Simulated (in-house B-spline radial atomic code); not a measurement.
Checks on a self-consistent run for Lr⁺, [Rn] 5f14 7s1 (11g9/2)1. Computed with a B-spline radial code for spherical atoms: Dirac-Hartree-Fock, average of the jj configuration, Fermi nucleus of rms radius 5.94651 fm.

```tsv
orbital	q	ε (Eh)	<1/r>	<r²>	small-component weight
1s1/2	2	-5666.83666	152.528	0.000187019	0.16672
2s1/2	2	-1115.34853	39.6944	0.00269807	0.040276
2p1/2	2	-1079.38130	39.7624	0.00180532	0.040566
2p3/2	4	-828.15623	25.9989	0.00295582	0.032466
3s1/2	2	-295.28389	14.2064	0.0175719	0.014048
3p1/2	2	-278.70687	14.1319	0.015591	0.014038
3p3/2	4	-218.64175	10.4846	0.0215625	0.011665
3d3/2	4	-193.19678	10.3662	0.0159882	0.011521
3d5/2	6	-182.01134	9.7276	0.017541	0.010971
4s1/2	2	-82.25862	6.07271	0.0797419	0.0052945
4p1/2	2	-74.45190	5.96794	0.0784208	0.0052005
4p3/2	4	-57.75201	4.75354	0.102832	0.0043416
4d3/2	4	-45.55194	4.5747	0.0995328	0.0041047
4d5/2	6	-42.62609	4.34907	0.106904	0.0038998
4f5/2	6	-26.56602	4.10819	0.0951395	0.0035333
4f7/2	8	-25.74812	4.02383	0.0984795	0.0034481
5s1/2	2	-20.36880	2.73584	0.326117	0.0018259
5p1/2	2	-17.01831	2.62357	0.34626	0.0017209
5p3/2	4	-12.63176	2.16596	0.452645	0.0013941
5d3/2	4	-7.68031	1.94308	0.543414	0.0011623
5d5/2	6	-7.01702	1.85114	0.587473	0.0010849
5f5/2	6	-1.40661	1.37728	1.10094	0.00064027
5f7/2	8	-1.29984	1.33326	1.18172	0.00060539
6s1/2	2	-3.65834	1.14096	1.5861	0.0004504
6p1/2	2	-2.53502	1.03161	1.91112	0.00037742
6p3/2	4	-1.77415	0.822319	2.78237	0.00025338
7s1/2	1	-0.74408	0.401958	10.786	6.1378e-05
11g9/2	1	-0.01654	0.0165693	8245.16	4.4227e-07
```

Electron-electron repulsion V_ee = 13198.1641 hartree.

Q: What total energy follows from the eigenvalues?

A: The eigenvalues count the repulsion twice, so E = Σqε - V_ee = -24508.143 - 13198.164 = -37706.307 hartree; the run printed -37706.307.

Q: Does the Dirac virial theorem hold?

A: For a point nucleus E = -2c²Σq·w, with w the small-component weight. Here Σq·w = 1.0019 and c = 137.0360, so the ratio E/(-2c²Σq·w) is 1.002008; the finite nucleus accounts for the departure from 1.

Q: What diamagnetic shielding (Lamb formula) and susceptibility (Langevin formula) do the radii give?

A: σ = (α²/3)Σq<1/r> = 975.984/(3·137.036²) = 17324 ppm, and χ = -0.79199×10⁻⁶·Σq<r²> = -6575×10⁻⁶ cm³/mol with Σq<r²> = 8302.5 bohr². Both are non-relativistic formulas without the paramagnetism of open shells; for so heavy an element the full relativistic shielding is larger by tens of per cent and can be twice as large.

Cost: the run behind this took 7.9 s of wall time on one thread (processor not recorded).
